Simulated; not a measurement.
Reactions of CH9GeNSi (`NC[SiH2][GeH3]`).

Gas-phase electronic energies from the program, PBE0-D4/def2-TZVP geometries. CCSD(T)/CBS is the MP2 limit (def2-TZVPP, def2-QZVPP) plus CCSD(T) − MP2 in def2-TZVPP, frozen cores. This one scheme is used for every species. Functionals use def2-TZVPP. For Ge outer-core shells are correlated without core-valence functions, which leaves a few kJ/mol of doubt a bond. Scalar relativity is left out up to krypton. Each species was taken in one conformer, which may not be the lowest.

```csv
reaction,CCSD(T)/CBS(def2) (kJ/mol)
`NC[SiH2][GeH3]` + `FCCl` → `ClC[SiH2][GeH3]` + `NCF`,-48
`NC[SiH2][GeH3]` + H₂ → `[SiH3][GeH3]` + CH₃NH₂,?
`NC[SiH2][GeH3]` + HCl → `ClC[SiH2][GeH3]` + NH₃,-23
`NC[SiH2][GeH3]` → `N[CH2][GeH3]` + `[SiH2]`,262
`NC[SiH2][GeH3]` + H₂S → `S[SiH2][GeH3]` + CH₃NH₂,-68
`NC[SiH2][GeH3]` + `[SiH3]S` → `NC[SiH2]S[SiH3]` + GeH₄,?
`NC[SiH2][GeH3]` + `BO` → `BO[SiH2][GeH3]` + CH₃NH₂,-89
`NC[SiH2][GeH3]` + H₂S → `NC[SiH2]S` + GeH₄,-43
`NC[SiH2][GeH3]` + `PS` → `NCSP` + `[SiH3][GeH3]`,?
`NC[SiH2][GeH3]` + `CBS` → `CB[S][GeH3]` + `NC[SiH3]`,-23
```

**Question.** Fill in the missing values. (Best estimate.)

**Answer.** The program gave: `NC[SiH2][GeH3]` + H₂ → `[SiH3][GeH3]` + CH₃NH₂: -32.7 kJ/mol; `NC[SiH2][GeH3]` + `[SiH3]S` → `NC[SiH2]S[SiH3]` + GeH₄: -51.7 kJ/mol; `NC[SiH2][GeH3]` + `PS` → `NCSP` + `[SiH3][GeH3]`: +12.5 kJ/mol.

Largest T1 diagnostic: 0.014, for `[SiH2]`.

Wall times of runs on species here (2 to 14 atoms): PBE0-D4/def2-TZVPP single point (24 runs), 0.05 to 8.5 s each on 2 to 4 threads, plus one NVIDIA H100 GPU for one of the runs; PBE0-D4/def2-TZVP vibrational analysis (18 runs), 0.15 s to 4.4 min each on 2 to 4 threads. They ran on various AMD EPYC, Arm Neoverse and Intel Xeon processors (where recorded). Some hosts and some GPUs were shared, and the program was a development build.
